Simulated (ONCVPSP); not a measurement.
**Before and after: ONCV potential for Am**

Am (Z = 95), optimised norm-conserving Vanderbilt (ONCV), made with ONCVPSP 4.0.1 (PBE, scalar-relativistic). Core [Rn] 5f6, reference 6d1 7s2. Waves: 7s: rc 3.05 bohr, ncon 4, nbas 8, qcut 1.9 1/bohr, 2 projectors, debl 0.7 Ha; p scattering state at 0.16 Ha: rc 3.55 bohr, ncon 4, nbas 7, qcut 2.5 1/bohr, 2 projectors, debl 2.2 Ha; 6d: rc 3.35 bohr, ncon 3, nbas 8, qcut 4.2 1/bohr, 1 projector. Local part: polynomial inside 1.90 bohr (lpopt 2, dvloc0 3 Ha). Core correction: Teter function, fcfact 5.25, rcfact 1.3.

In the p channel the program set the typed energies aside and used 0.050, 2.250 Ha.

Change: core correction Teter function, fcfact 6.8, rcfact 1.3.

Cutoffs: the cutoffs (Ha) at which the residual kinetic energy of the hardest occupied pseudo-wave falls to 1 and 0.1 mHa per electron; they do not see the model core or the augmentation charge, which bear on the density cutoff. Errors are all-electron minus pseudo energies relative to the spin-unpolarised reference configuration.

Predict the effect on cutoff, ghosts and configuration errors.

The potential gets neither clearly harder nor softer (5.2 Ha and 8.3 Ha → 5.2 Ha and 8.3 Ha); of the 4 tests that both files solve, the error grows in 4 and shrinks in 0 by more than 15 % and 0.3 meV (median size 23.3 → 30.0 meV); neither file shows a bound ghost. A model core, the more so a compact one, raises the density cutoff, which this test does not measure.

```tsv
quantity	base	changed
cutoff, loose	5.2 Ha	5.2 Ha
cutoff, tight	8.3 Ha	8.3 Ha
bound ghosts	none	none
GHOST(+) flags under 300 eV	s at 35.3 eV, p at 68.1 eV	s at 35.3 eV, p at 68.1 eV
error for 6d1 7s1, meV [ΔE 7.03 eV]	-31	-41
error for 6d1 7s0, meV [ΔE 19.68 eV]	-125	-187
error for 6d1 7s1.5, meV [ΔE 2.85 eV]	-7.0	-8.8
error for 6d1 7s1 7p1, meV [ΔE 3.46 eV]	-16	-19
s: phases at 3.10 bohr within 0.05 rad from the reference energy up to (Ha; the scan ends near 5)	1.2	1.2
p: phases at 3.60 bohr within 0.05 rad from the reference energy up to (Ha; the scan ends near 5)	1.6	1.6
d: phases at 3.39 bohr within 0.05 rad from the reference energy up to (Ha; the scan ends near 5)	0.8	0.8
rms error of d²Exc/dni dnj with the model core, mHa	2.84	1.97
```

Base: The cutoffs count occupied waves only; projector 2 of the p channel, the hardest unoccupied one, needs 14 Ha at the loose tolerance. Changed file: The cutoffs count occupied waves only; projector 2 of the p channel, the hardest unoccupied one, needs 14 Ha at the loose tolerance.

The phases are scanned on a grid, which can step over a narrow ghost, so a range of agreement may be shorter than given.

Of two timed runs behind this, the shorter took 5.5 s of wall time and the longer 5.6 s, on one thread (processor not recorded).
